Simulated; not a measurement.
Input for the program:
Input:
```yaml
crystal:
  periodic: [false, false, false]
  atoms:
    - {symbol: O, position_ang: [-0.00000000, -0.00000000, -1.29850896]}
    - {symbol: Se, position_ang: [0.00000000, 0.00000000, 0.30553152]}
basis:
  gaussian:
    orbitals: 6-31G
hamiltonian:
  xc: hf
magnetization: {spin_polarized: true, initial_magnetization: 6}
```

### Question
Predict the <S^2> from HF/6-31G run with an electronic-structure code.

### Answer
12.007

### Question
Give the total energy at the level HF/6-31G.

### Answer
-2473.5972 Eh

### Question
Give the number of basis functions at the level HF/6-31G.

### Answer
38
